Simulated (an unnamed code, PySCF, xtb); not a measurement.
Gas-phase reaction R1 + 2 R2 + 3 R3 → 5 P1 + P2, each structure at its B3LYP-D3(BJ)/def2-SVP stationary point, reached from a drawn start (curvature not checked).
P1: H2 (SMILES [H][H]), charge 0, multiplicity 1.
R1: HCl (SMILES Cl), charge 0, multiplicity 1.
R2: NH3 (SMILES N), charge 0, multiplicity 1.
R3, SiH4 (SMILES [SiH4]) (charge 0, multiplicity 1):
```xyz
5

Si     0.000     0.000     0.000
H      0.861     0.861     0.861
H     -0.861    -0.861     0.861
H     -0.861     0.861    -0.861
H      0.861    -0.861    -0.861
```
P2, ClH9N2Si3 (SMILES [SiH3]N[SiH](Cl)N[SiH3]) (charge 0, multiplicity 1):
```
atom    x (Å)    y (Å)    z (Å)
----  -------  -------  -------
Si    -0.1668  -0.5133  -0.3161
N     -1.2001   0.5081   0.6130
Si    -2.9503   0.5652   0.6613
N      1.3281   0.2863  -0.6348
Si     2.9755  -0.3038  -0.4831
Cl     0.4098  -2.2584   0.6905
H     -0.9444  -0.9538  -1.4966
H     -0.7188   1.0204   1.3522
H     -3.5138  -0.0736   1.8876
H     -3.4457  -0.1585  -0.5405
H     -3.4217   1.9809   0.6304
H      1.2423   1.2342  -0.9969
H      3.3870  -0.5006   0.9355
H      3.1786  -1.5843  -1.2153
H      3.8405   0.7513  -1.0871
```

P less R. No zero-point or thermal terms. One arrangement of each flexible species, with no search for the lowest.

Cores are frozen in the correlated methods. CBS: X⁻³ extrapolation of the correlation energy, Hartree–Fock from the larger set.

Run with the unnamed code (Gaussian orbitals); PySCF for M06-2X; xtb for the GFN methods. All values are computed, each at the level named.

The comparison value is -2.396 eV (MP2/CBS(cc-pV(T+d)Z, cc-pV(Q+d)Z) + ΔCCSD(T)/cc-pV(T+d)Z). It is a level with limits of its own, not the exact answer.

Task: Order these levels by how close they come to the comparison value for the reaction energy, closest first: wB97X-V/def2-TZVPP, GFN2-xTB, M06-2X/def2-TZVPP, MP2/cc-pV(T+d)Z, BLYP/def2-TZVPP. Give each level's value less the comparison value.

Result: wB97X-V/def2-TZVPP (0.184 eV), MP2/cc-pV(T+d)Z (-0.306 eV), M06-2X/def2-TZVPP (-0.385 eV), BLYP/def2-TZVPP (0.629 eV), GFN2-xTB (1.468 eV)

The unnamed code is a first-principles code.
